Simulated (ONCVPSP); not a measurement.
## Te (Z = 52): ONCV pseudisation with PBE, scalar-relativistic reference atom.

ONCVPSP 4.0.1 input, shortened (lines: element, Z, core and valence counts, functional; n l f; lmax; l rc ep ncon nbas qcut; lloc lpopt rc5 dvloc0; l nproj debl; icmod fcfact rcfact), PBE, scalar-relativistic:

```
  Te 52.00    8    3        4      upf
    1    0    2.00
    2    0    2.00
    2    1    6.00
    3    0    2.00
    3    1    6.00
    3    2   10.00
    4    0    2.00
    4    1    6.00
    4    2   10.00
    5    0    2.00
    5    1    4.00
    2
    0    1.35    0.00    4    8    5.60
    1    1.90    0.00    4    9    3.60
    2    1.20    0.00    4    7   15.90
    4    3    1.05    6.00
    0    2    2.60
    1    2    1.70
    2    2    1.00
    0    0.00    0.00
```

All-electron outer shells of the reference configuration (PBE, scalar-relativistic, ld1.x):

```
shell  level (eV)  outermost node (bohr)  outermost maximum (bohr)
   4s     -164.39                   0.38                      0.70
   4p     -114.41                   0.38                      0.74
   4d      -41.65                   0.36                      0.81
   5s      -15.11                   0.91                      1.80
   5p       -5.95                   1.00                      2.17
```

Task: Is a potential produced?

Result: No. ONCVPSP 4.0.1 stopped with "optimize: ERROR ps0norm > uunorm, code will stop": the continuity conditions at rc already need more norm inside rc than the all-electron wave has, so norm conservation cannot be met. It happened in the s channel.

Time and hardware: the ONCVPSP run behind this lasted 0.61 s of wall time on one thread (processor not recorded).
